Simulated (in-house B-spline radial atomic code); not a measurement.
Orbital energies and mean radii along the 5-electron series, configuration 1s2 2s2 2p1/2(1). The effective charge is n√(-2ε), a non-relativistic measure. Computed with an all-electron radial atomic-structure program (B-spline basis): Dirac-Hartree-Fock, jj configuration that fills j = l - 1/2 first, finite nuclei.

For ions that NIST doesn't list, the configuration is carried over from the isoelectronic series.

| ion | Z | energy of 2p1/2 (Eh) | mean radius of 2p1/2 (bohr) | energy of 1s1/2 (Eh) | mean radius of 1s1/2 (bohr) | effective charge of 2p1/2 |
| --- | --- | --- | --- | --- | --- | --- |
| Sg101+ | 106 | -1684.48 | 0.034058 | -6658.9 | 0.010838 | 116.09 |
| Bh102+ | 107 | ? | ? | ? | ? | ? |
| Hs103+ | 108 | -1773.87 | 0.03276 | -6986.48 | 0.01048 | 119.13 |
| Mt104+ | 109 | -1820.32 | 0.032121 | -7155.26 | 0.010304 | 120.68 |
| Ds105+ | 110 | -1868.03 | 0.031486 | -7327.93 | 0.01013 | 122.25 |
| Rg106+ | 111 | -1917.06 | 0.030857 | -7504.8 | 0.0099576 | 123.84 |
| Cn107+ | 112 | -1967.46 | 0.030232 | -7685.52 | 0.0097867 | 125.46 |
| Fl109+ | 114 | ? | ? | ? | ? | ? |
| Mc110+ | 115 | -2127.63 | 0.028381 | -8253.64 | 0.0092824 | 130.46 |
| Lv111+ | 116 | -2184.27 | 0.027772 | -8452 | 0.0091172 | 132.19 |
| Ts112+ | 117 | ? | ? | ? | ? | ? |
| Og113+ | 118 | -2303.02 | 0.02656 | -8863.87 | 0.00879 | 135.74 |

(1) Fill in the row of Bh102+.

(2) Fill in the row of Fl109+.

(3) Fill in the row of Ts112+.

(4) How does the screening of 2p1/2 change?

Results:

(1) energy of 2p1/2 (Eh): -1728.6; mean radius of 2p1/2 (bohr): 0.033406; energy of 1s1/2 (Eh): -6820.87; mean radius of 1s1/2 (bohr): 0.010658; effective charge of 2p1/2: 117.6.

(2) energy of 2p1/2 (Eh): -2072.67; mean radius of 2p1/2 (bohr): 0.028994; energy of 1s1/2 (Eh): -8059.68; mean radius of 1s1/2 (bohr): 0.0094493; effective charge of 2p1/2: 128.77.

(3) energy of 2p1/2 (Eh): -2242.7; mean radius of 2p1/2 (bohr): 0.027165; energy of 1s1/2 (Eh): -8655.41; mean radius of 1s1/2 (bohr): 0.008953; effective charge of 2p1/2: 133.95.

(4) Z less the effective charge goes from -10.09 at Z = 106 to -17.74 at Z = 118.

Cost: 12 timed runs behind this took 0.08 to 0.26 s of wall time each (median 0.13 s), on one thread (processor not recorded).
